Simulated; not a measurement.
Values are calculated unless marked as measured or tabulated.
Es3+, 96 electrons, occupied as [Rn] 5f9 7f1 (not the ground configuration).

Code: a radial shooting solver on a logarithmic mesh with Libxc functionals. Model: non-relativistic Kohn-Sham, r2SCAN, spin-polarised, spherical densities, point nucleus; open shells are filled with parallel spins first (spin-orbit coupling, left out, can overturn this in heavy ions); meta-GGA in the generalised Kohn-Sham scheme; relativity is left out, which matters for an element this heavy.

Energy parts (hartree):
part                       energy
total                 -30547.0736
kinetic                30541.4523
electron-nucleus      -72338.5186
Hartree                11740.4964
exchange-correlation    -490.5037

Orbitals (lengths in bohr, moments of r in powers of bohr; <r^-3> diverges for s and p1/2):
orbital  occ.  eigenvalue (hartree)   <1/r>  <r^-3>
1s up       1             -4304.714   98.43       -
1s down     1             -4304.714   98.43       -
2s up       1             -760.3192   23.43       -
2s down     1             -760.3176   23.43       -
2p up       3             -737.2482   23.46   35380
2p down     3             -737.2471   23.46   35380
3s up       1             -197.7925   9.295       -
3s down     1             -197.7336   9.296       -
3p up       3             -186.3495   9.256    8152
3p down     3             -186.2966   9.257    8154
3d up       5             -164.9913   9.208    1492
3d down     5             -164.9544   9.209    1493
4s up       1             -53.13967   4.281       -
4s down     1             -53.13210   4.281       -
4p up       3             -47.69115   4.204    2190
4p down     3             -47.68066   4.203    2189
4d up       5             -37.51434   4.059   371.8
4d down     5             -37.49596   4.058   371.6
4f up       7             -23.35729   3.846   99.62
4f down     7             -23.31840   3.845   99.56
5s up       1             -12.95684   2.022       -
5s down     1             -12.79317   2.029       -
5p up       3             -10.73454   1.935   547.8
5p down     3             -10.56433   1.942   552.8
5d up       5              -6.78871   1.744   80.06
5d down     5              -6.60838   1.750   80.78
5f up       7              -2.10171   1.330   13.27
5f down     2              -1.92970   1.318   13.09
6s up       1              -2.86647  0.8832       -
6s down     1              -2.78294  0.8634       -
6p up       3              -2.19911  0.7990   95.72
6p down     3              -2.13511  0.7810   89.50
7f up       1              -0.28980  0.1776  0.2623

The highest occupied level is 7f up at -7.886 eV. The density falls to 0.001 e/bohr^3 at r = 3.43 bohr. The electron density at the nucleus is 7.02e+05 e/bohr^3. Spin moment in Bohr magnetons: 6. Virial ratio -V/T = 2.00018. Summed over all electrons, <r^2> = 112.9 bohr^2, which gives a Langevin (diamagnetic) susceptibility term of -89.4 x 10^-6 cm^3/mol. The spin density at the nucleus is 0.848 e/bohr^3 (1s 0.003, 2s -0.391, 3s -1.841, 4s 0.982, 5s -5.234, 6s 7.329).

The run behind this took 0.29 s of wall time on one thread (processor not recorded).
